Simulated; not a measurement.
Reactions of CH2ClNSe, SMILES `N=C(Cl)[SeH]`.

Computed with an electronic-structure code on PBE0-D4/def2-TZVP structures; ΔE is electronic, products minus reactants. CCSD(T)/CBS adds triple-zeta CCSD(T) − MP2 to the extrapolated MP2 energy (def2 sets, frozen cores). This one scheme is used for every species. Elements past krypton have def2 core potentials. For Ga, In, Se outer-core shells are correlated without core-valence functions, which leaves a few kJ/mol of doubt a bond. Scalar relativity is left out up to krypton. One conformer a species, not always the lowest.

```tsv
reaction	CCSD/CBS(def2) (eV)	CCSD(T)/CBS(def2) (eV)
`N=C(Cl)[SeH]` + `OPO` → `OP(O)[SeH]` + `N=CCl`	-0.67	-0.66
`N=C(Cl)[SeH]` + `C1CO1` → `[SeH]C1CO1` + `N=CCl`	0.07	0.09
`N=C(Cl)[SeH]` + `[F][InH][Cl]` → `[F][In]([Cl])[SeH]` + `N=CCl`	-1.52	-1.48
`N=C(Cl)[SeH]` + `[SiH3]C=S` → `S=C[SiH2][SeH]` + `N=CCl`	-1.09	-1.05
`N=C(Cl)[SeH]` + `[CH3][GaH][CH3]` → `[CH3][Ga]([CH3])[SeH]` + `N=CCl`	-1.74	-1.70
```

Largest T1 diagnostic: 0.015, for `[SiH3]C=S`.

Wall-clock times of runs on species here: PBE0-D4/def2-TZVP vibrational analysis (11 runs), 14 s to 3.7 min each. They ran on 2 to 4 threads of various AMD EPYC, Arm Neoverse and Intel Xeon processors (where recorded). Some shared hosts; development build.
